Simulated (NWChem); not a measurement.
```
            SMILES    formula       geometry optimised at
-  ---------------  ---------  --------------------------
A   FC[Si](F)(F)Cl  CH2ClF3Si               PBE0/def2-SVP
B           S[Se]S     H2SeS2  B3LYP/6-31G* (spherical d)
C    [NH](C)[GeH3]     CH7GeN               PBE0/def2-SVP
D  O=C[Si](O)(O)Cl  CH3ClO3Si               PBE0/def2-SVP
```

**Question.** Rank by dipole moment, lowest first, as NWChem gives it at RPBE/6-31G*. Flexible species stand in one conformer each, which need not be the lowest.

**Answer.** B (0.18 D), C (0.90 D), D (1.35 D), A (1.81 D)
